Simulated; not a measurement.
Program: an electronic-structure code. Geometries: PBE0-D4/def2-TZVP. ΔE: electronic, gas phase. CCSD(T)/CBS is the MP2 limit (def2-TZVPP, def2-QZVPP) plus CCSD(T) − MP2 in def2-TZVPP, frozen cores. For Ge, Se outer-core shells are correlated without core-valence functions, which leaves a few kJ/mol of doubt a bond. Scalar relativity is left out up to krypton. Each species was taken in one conformer, which may not be the lowest.

Reaction (ligand exchange at a Ge–O bond): `CC[O][GeH]([F])[F]` + H₂Se → `[F][GeH]([F])[SeH]` + `CCO`

`CC[O][GeH]([F])[F]`:

Z-matrix (Å, degrees):
```
C
C 1 1.507
H 1 1.091 2 110.4
H 1 1.092 2 110.6 3 -120.0
H 1 1.093 2 110.2 3 119.9
O 2 1.426 1 108.3 3 60.0
H 2 1.098 1 110.2 3 -179.4
H 2 1.096 1 110.5 3 -60.5
Ge 6 1.740 2 120.6 1 180.0
F 9 1.723 6 108.7 2 54.3
F 9 1.712 6 105.2 2 167.9
H 9 1.525 6 116.9 2 -69.3
```

H₂Se:

Z-matrix (Å, degrees):
```
Se
H 1 1.467
H 1 1.467 2 91.2
```

`[F][GeH]([F])[SeH]`:

Z-matrix (Å, degrees):
```
Ge
F 1 1.725
Se 1 2.319 2 111.1
F 1 1.722 2 104.6 3 -113.1
H 1 1.529 2 107.0 3 130.6
H 3 1.470 1 90.6 2 75.4
```

`CCO`:

Z-matrix (Å, degrees):
```
C
C 1 1.513
H 1 1.092 2 110.6
H 1 1.093 2 110.8 3 120.4
H 1 1.095 2 111.1 3 -120.1
O 2 1.413 1 112.9 3 56.8
H 2 1.099 1 110.2 3 -178.8
H 2 1.093 1 110.3 3 -60.9
H 6 0.961 2 108.2 1 58.8
```

| species | SCS-MP2/def2-QZVPP energy (Eh) |
| --- | --- |
| `CC[O][GeH]([F])[F]` | -2430.28449 |
| H₂Se | -2401.59263 |
| `[F][GeH]([F])[SeH]` | -4677.07652 |
| `CCO` | -154.80345 |

Q: Work out ΔE.

A: ΔE = (-4677.07652) + (-154.80345) − (-2430.28449) − (-2401.59263) = -0.00285 Eh = -0.08 eV. CCSD(T)/CBS gives -0.13 eV.

Largest T1 diagnostic among the species: 0.012.

Leaving LDA and LC-ωPBE aside and taking each functional with its dispersion term where it has one, the values, not all of them listed here, spread over 0.17 eV, from PBE-D4 to CAM-B3LYP-D4. LDA lies +0.06 eV from PBE without D4. At CCSD(T), def2-SVP lies +0.16 eV from the extrapolated value and def2-TZVPP +0.06 eV.

Wall times of runs on species here (3 to 12 atoms): LC-wPBE/def2-TZVPP single point (3 runs), 0.72 to 20 s each on 2 to 4 threads, plus one NVIDIA H100 GPU for one of the runs; PBE0-D4/def2-TZVP vibrational analysis (4 runs), 4.5 s to 2.6 min each on 2 to 4 threads, plus one NVIDIA H100 GPU for one of the runs. They ran on AMD EPYC 7R13 or Arm Neoverse V2 (where recorded). Some hosts and some GPUs were shared with other jobs. The program was a development build.
